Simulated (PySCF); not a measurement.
These compounds are isomers of formula C₁₁H₁₂.

A. SMILES C=Cc1cccc(C(=C)C)c1
B. `C=C/C=C/Cc1ccccc1`
C. `InChI=1S/C11H12/c1-4-5-6-7-8-9-10-11(2)3/h4,7-8,11H,1H2,2-3H3/b8-7+`
D. SMILES C1=CC(/C=C\CC=C)=CC=C1

Spectrum 1. ¹H NMR (300 MHz, computed): δ 6.37 (m, 1H), 6.29 (m, 1H), 6.27 (m, 1H), 6.01 (m, 1H), 5.82 (m, 1H), 2.80 (sept, 1H), 1.27 (d, 6H). ¹³C{¹H} NMR (computed): δ 136.0 (CH2), 131.4 (CH), 128.7 (CH), 125.2 (CH), 116.1 (C), 105.6 (C), 100.8 (C), 87.4 (C), 25.3 (CH3), 24.7 (CH).

Spectrum 2. ¹H NMR (300 MHz, computed): δ 7.62 (m, 2H), 7.49 (m, 2H), 7.49 (m, 1H), 6.48 (m, 1H), 6.37 (m, 1H), 5.87 (m, 1H), 5.46 (m, 1H), 5.31 (m, 1H), 3.43 (d, 2H). ¹³C{¹H} NMR (computed): δ 146.4 (C), 145.7 (CH), 145.7 (CH), 136.9 (CH), 134.4 (CH), 134.4 (CH), 131.6 (CH), 122.8 (CH2), 46.5 (CH2).

Spectrum 3. ¹H NMR (300 MHz, computed): δ 7.68 (m, 2H), 7.55 (m, 1H), 7.52 (m, 2H), 6.97 (d, 1H), 6.19 (m, 1H), 5.92 (m, 1H), 5.50 (m, 1H), 5.42 (m, 1H), 3.12 (m, 2H). ¹³C{¹H} NMR (computed): δ 146.5 (CH), 143.2 (C), 139.4 (CH), 138.5 (CH), 134.3 (CH), 133.8 (CH), 132.4 (CH), 122.6 (CH2), 39.5 (CH2).

Spectrum 4. ¹H NMR (300 MHz, computed): δ 8.19 (s, 1H), 7.58 (m, 1H), 7.40 (m, 1H), 7.28 (d, 1H), 6.88 (m, 1H), 6.33 (m, 1H), 5.62 (m, 1H), 5.58 (m, 1H), 5.45 (m, 1H), 2.29 (s, 3H). ¹³C{¹H} NMR (computed): δ 154.6 (C), 148.9 (C), 145.0 (CH), 141.8 (C), 135.0 (CH), 134.0 (CH), 130.1 (CH), 126.5 (CH), 120.1 (CH2), 118.9 (CH2), 24.9 (CH3).

Computational details: geometry from GFN2-xTB, PBE0/pcSseg-1 with gauge-including orbitals, in PySCF (single conformer, no solvent model, non-relativistic Hamiltonian, equivalent nuclei averaged).

Shifts are taken against calculated references (same method and geometry level): TMS for ¹H (σ = 31.72 ppm), ¹³C (σ = 186.93 ppm). Where no couplings were computed, multiplicities follow the n + 1 count of equivalent neighbours, and m marks all less simple cases (inequivalent or close neighbours, rings, F or P nearby). Shifts are as computed. Against solution values, carbons near 30 ppm lie about +3 ppm off and those near 130 ppm about +5 ppm. Of 1211 compounds with measured shifts, 218 miss one by over three times the rms of a fit or turn the order of signals round; such compounds aren't used in these exercises.

**Question.** Match each spectrum to its structure.

**Answer.** 1–C, 2–B, 3–D, 4–A.

- Spectrum 1 (C): 10 ¹³C signals; δC 136.0 is a terminal =CH2 carbon; δC 131.4 is an alkene CH.
- Spectrum 2 (B): 9 ¹³C signals; δC 145.7 is an alkene CH; δC 145.7 is an alkene CH.
- Spectrum 3 (D): 9 ¹³C signals; δC 146.5 is an alkene CH; δC 139.4 is an alkene CH.
- Spectrum 4 (A): 11 ¹³C signals; δC 154.6 is a fully substituted alkene carbon; δC 145.0 is an alkene CH.

Time and hardware: 4 timed runs behind this (PBE0/pcSseg-1 NMR shielding; inputs of 23 atoms) took 51 to 89 s of wall time each, on one thread (processor not recorded).
